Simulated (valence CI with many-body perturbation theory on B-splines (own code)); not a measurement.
**Fr⁷⁴⁺: electric-dipole lines**

Method: configuration interaction combined with many-body perturbation theory (CI+MBPT): three valence electrons over a frozen Dirac-Fock core [Ne], a basis of 11 s, 11 p, 10 d, 8 f, 5 g, 2 h functions for each j, with the one-electron correlation potential Σ1, the two-electron term Σ2, the three-electron term Σ3, Breit, model QED; selected CI, second order for the rest, scaled by the run's own slope (own B-spline code, finite nucleus).

The last digits are not significant, and no measured levels were compared; by estimate large intervals hold to a few tenths of a per cent, small ones and those within an open d or f shell to about a per cent.

Lines 201 to 250 of 579 in falling wavelength, among levels below 4918.4 eV, chosen from the strongest by gf and those to the six lowest levels. Wavelengths and rates use the calculated energies. Electric multipoles are in the length gauge with retardation, E1 and E2 with the static RPA response of the core. Weak lines are less certain than strong ones. Lines between different terms over intervals too small for the method are left out, as are lines whose strength nearly cancels. The highest levels of a list are the least certain.

Levels are named by their leading jj configuration (3d3/2^4 stands for four electrons in 3d with j = 3/2), which in mixed levels can hold well under half, so a name can repeat and another be missing. Letters in brackets count levels of one name in rising energy.

```tsv
λ vac (nm)	Upper	Lower	A (s⁻¹)	S (a.u.) with core polarisation	S without
2.582	(3p3/2 3d5/2^2) J=7/2 [b]	(3p3/2^2 3d5/2) J=7/2	4.71e+11	3.20e-02	3.23e-02
2.573	(3d5/2^3) J=5/2	(3p3/2 3d5/2^2) J=7/2 [a]	2.25e+11	1.13e-02	1.15e-02
2.554	(3p3/2 3d5/2^2) J=3/2 [b]	(3p3/2^2 3d5/2) J=1/2	2.86e+11	9.39e-03	9.49e-03
2.552	(3s 3p1/2 3d5/2) J=5/2 [b]	(3s 3p1/2 3p3/2) J=3/2 [a]	6.21e+09	3.06e-04	3.09e-04
2.529	(3s 3p1/2 3d5/2) J=3/2	(3s 3p1/2 3p3/2) J=3/2 [a]	7.35e+10	2.35e-03	2.37e-03
2.147	(3s^2 3p3/2) J=3/2	(3s 3p1/2^2) J=1/2	2.97e+09	5.80e-05	5.88e-05
1.758	(3p1/2^2 3d3/2) J=3/2	(3s^2 3p3/2) J=3/2	4.76e+08	5.11e-06	5.17e-06
1.287	(3p3/2^2 3d5/2) J=7/2	(3s 3p3/2 3d5/2) J=5/2 [b]	2.40e+12	2.02e-02	2.04e-02
1.272	(3p3/2 3d3/2 3d5/2) J=7/2 [a]	(3s 3d3/2 3d5/2) J=7/2 [b]	8.92e+11	7.25e-03	7.34e-03
1.267	(3p3/2 3d5/2^2) J=5/2 [a]	(3s 3d5/2^2) J=3/2	2.63e+12	1.59e-02	1.61e-02
1.267	(3s 3p1/2 3p3/2) J=3/2 [a]	(3s^2 3p1/2) J=1/2	6.36e+10	2.55e-04	2.59e-04
1.263	(3p3/2^2 3d5/2) J=1/2	(3s 3p3/2 3d5/2) J=3/2 [b]	4.23e+12	8.41e-03	8.51e-03
1.261	(3p3/2 3d3/2 3d5/2) J=3/2 [a]	(3s 3d3/2 3d5/2) J=3/2 [b]	1.85e+12	7.31e-03	7.40e-03
1.261	(3p3/2 3d3/2 3d5/2) J=5/2 [b]	(3s 3d3/2 3d5/2) J=3/2 [b]	8.75e+11	5.19e-03	5.26e-03
1.260	(3p3/2^2 3d3/2) J=1/2	(3s 3p3/2 3d3/2) J=1/2 [b]	5.24e+12	1.04e-02	1.05e-02
1.258	(3s 3p3/2 3d5/2) J=5/2 [a]	(3s^2 3d5/2) J=5/2	1.54e+12	9.11e-03	9.23e-03
1.258	(3p3/2 3d5/2^2) J=5/2 [a]	(3s 3d5/2^2) J=7/2	2.30e+12	1.36e-02	1.38e-02
1.257	(3p1/2 3p3/2 3d5/2) J=7/2 [a]	(3s 3p1/2 3d5/2) J=5/2 [b]	4.95e+11	3.89e-03	3.94e-03
1.255	(3p3/2 3d5/2^2) J=7/2 [a]	(3s 3d5/2^2) J=7/2	1.51e+12	1.18e-02	1.20e-02
1.253	(3p3/2^2 3d5/2) J=7/2	(3s 3p3/2 3d5/2) J=7/2 [b]	1.94e+12	1.50e-02	1.52e-02
1.253	(3p3/2^2 3d5/2) J=9/2	(3s 3p3/2 3d5/2) J=7/2 [b]	8.57e+12	8.32e-02	8.42e-02
1.252	(3p3/2 3d3/2 3d5/2) J=5/2 [a]	(3s 3d3/2 3d5/2) J=5/2 [b]	7.13e+11	4.15e-03	4.20e-03
1.250	(3p3/2 3d3/2 3d5/2) J=5/2 [b]	(3s 3d3/2 3d5/2) J=5/2 [b]	3.33e+12	1.93e-02	1.95e-02
1.250	(3p3/2 3d5/2^2) J=9/2	(3s 3d5/2^2) J=7/2	2.80e+12	2.70e-02	2.73e-02
1.250	(3s 3p3/2^2) J=5/2	(3s^2 3p3/2) J=3/2	2.90e+12	1.68e-02	1.70e-02
1.248	(3p3/2^2 3d3/2) J=7/2	(3s 3p3/2 3d3/2) J=5/2 [b]	1.30e+13	9.96e-02	1.01e-01
1.246	(3p3/2 3d3/2 3d5/2) J=9/2 [a]	(3s 3d3/2 3d5/2) J=7/2 [a]	5.28e+12	5.05e-02	5.11e-02
1.246	(3p3/2^2 3d3/2) J=3/2 [a]	(3s 3p3/2 3d3/2) J=3/2 [b]	3.11e+12	1.19e-02	1.20e-02
1.246	(3p1/2 3p3/2^2) J=3/2	(3s 3p1/2 3p3/2) J=1/2	4.84e+12	1.85e-02	1.87e-02
1.245	(3p1/2 3p3/2 3d5/2) J=3/2 [a]	(3s 3p1/2 3d5/2) J=3/2	3.49e+12	1.33e-02	1.35e-02
1.245	(3p3/2 3d5/2^2) J=5/2 [a]	(3s 3d5/2^2) J=5/2	3.14e+12	1.80e-02	1.82e-02
1.244	(3p3/2 3d3/2 3d5/2) J=11/2	(3s 3d3/2 3d5/2) J=9/2	1.12e+13	1.27e-01	1.29e-01
1.242	(3p3/2 3d5/2^2) J=7/2 [a]	(3s 3d5/2^2) J=5/2	5.79e+12	4.38e-02	4.44e-02
1.242	(3p3/2 3d3/2 3d5/2) J=7/2 [b]	(3s 3d3/2 3d5/2) J=5/2 [b]	5.07e+12	3.84e-02	3.89e-02
1.242	(3p3/2 3d3/2 3d5/2) J=7/2 [b]	(3s 3d3/2 3d5/2) J=7/2 [b]	4.10e+12	3.10e-02	3.14e-02
1.242	(3p1/2 3p3/2 3d5/2) J=7/2 [a]	(3s 3p1/2 3d5/2) J=7/2	5.56e+11	4.21e-03	4.26e-03
1.240	(3p3/2 3d5/2^2) J=11/2	(3s 3d5/2^2) J=9/2	7.46e+12	8.43e-02	8.54e-02
1.240	(3s 3p3/2 3d5/2) J=3/2 [a]	(3s^2 3d5/2) J=5/2	1.02e+12	3.84e-03	3.89e-03
1.239	(3p1/2 3p3/2^2) J=5/2	(3s 3p1/2 3p3/2) J=3/2 [b]	2.72e+12	1.53e-02	1.55e-02
1.238	(3p3/2 3d3/2 3d5/2) J=7/2 [a]	(3s 3d3/2 3d5/2) J=7/2 [a]	5.16e+11	3.86e-03	3.91e-03
1.236	(3p3/2 3d5/2^2) J=3/2 [a]	(3s 3d5/2^2) J=1/2	4.36e+12	1.63e-02	1.65e-02
1.236	(3p3/2 3d3/2^2) J=5/2	(3s 3d3/2^2) J=5/2	2.44e+12	1.36e-02	1.38e-02
1.235	(3p3/2 3d5/2^2) J=1/2	(3s 3d5/2^2) J=3/2	8.11e+12	1.51e-02	1.53e-02
1.235	(3p3/2^2 3d5/2) J=5/2 [a]	(3s 3p3/2 3d5/2) J=3/2 [b]	6.55e+12	3.65e-02	3.70e-02
1.235	(3p3/2 3d3/2^2) J=7/2	(3s 3d3/2^2) J=5/2	1.34e+13	9.93e-02	1.01e-01
1.235	(3p1/2 3p3/2 3d5/2) J=5/2 [a]	(3s 3p1/2 3d5/2) J=5/2 [b]	2.90e+12	1.61e-02	1.63e-02
1.234	(3p3/2^2 3d3/2) J=5/2	(3s 3p3/2 3d3/2) J=3/2 [b]	8.37e+12	4.66e-02	4.72e-02
1.234	(3p3/2 3d3/2 3d5/2) J=7/2 [a]	(3s 3d3/2 3d5/2) J=5/2 [a]	4.51e+12	3.34e-02	3.38e-02
1.232	(3p1/2 3p3/2 3d5/2) J=9/2	(3s 3p1/2 3d5/2) J=7/2	3.23e+12	2.99e-02	3.02e-02
1.232	(3p1/2 3p3/2 3d3/2) J=5/2 [a]	(3s 3p1/2 3d3/2) J=5/2	1.52e+12	8.40e-03	8.51e-03
```

The run behind this needed 30 s of wall time on one thread of AMD EPYC 9R45 (Zen 5). The host was shared, so the time is rough.
